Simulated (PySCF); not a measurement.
## Mt⁸⁶⁺ (meitnerium, charge +86): UHF calculation

Configuration: [Ar] 3d5, high-spin 6S determinant. Computed with PySCF 2.14 in an uncontracted even-tempered set (16 s from 33 bohr⁻², ratio 2.5; 13 p from 43 bohr⁻², ratio 2.5; 7 d from 43 bohr⁻², ratio 2.5; 4 f from 160 bohr⁻², ratio 2.7; 3 g from 240 bohr⁻², ratio 2.7), with the spin-free X2C one-electron Hamiltonian (Gaussian nucleus).

| Item | Value |
| --- | --- |
| Total energy | -34561.543735 hartree |
| One-electron energy | -37741.7614 hartree |
| Hartree (Coulomb) energy | 3559.6603 hartree |
| Exchange energy | -379.4426 hartree |
| ⟨S²⟩ | 8.7500 |
| ⟨L²⟩ | 0.000 |
| Sum of ⟨r⟩ | 1.781 bohr |
| Sum of ⟨r²⟩ | 0.2007 bohr² |

| shell | electrons | mean orbital energy (eV) | rms radius, mean of both spins (bohr) |
| --- | --- | --- | --- |
| 1s α | 1 | -186247.1 | 0.0114 |
| 1s β | 1 | -186246.0 | 0.0114 |
| 2s α | 1 | -43494.2 | 0.0465 |
| 2s β | 1 | -43433.5 | 0.0465 |
| 2p α | 3 | -35497.2 | 0.0463 |
| 2p β | 3 | -35423.7 | 0.0463 |
| 3s α | 1 | -16475.0 | 0.117 |
| 3s β | 1 | -16377.8 | 0.117 |
| 3p α | 3 | -14234.1 | 0.124 |
| 3p β | 3 | -14125.9 | 0.124 |
| 3d α | 5 | -12762.5 | 0.113 |

Spin-orbit coupling, which splits the p, d and f shells strongly at this Z, is absent. Spin-orbit coupling is strong in this species (close to jj coupling), so the high-spin LS determinant is a model state, not a physical level.

Densities and radii are taken from the X2C orbitals without a picture-change correction, which distorts them close to the nucleus.

Spin-orbit constants ζ (cm⁻¹) from the X2C one-electron operator on these orbitals: bare nucleus, nucleus screened by l(l+1)(2l+1)/3 electrons, and screened by the Breit-Pauli mean field of the electrons.

| shell | bare | screened nucleus | mean field |
| --- | --- | --- | --- |
| 2p | 40850000 | 40100000 | 39970000 |
| 3p | 10940000 | 10740000 | 10720000 |
| 3d | 1563000 | 1420000 | 1406000 |
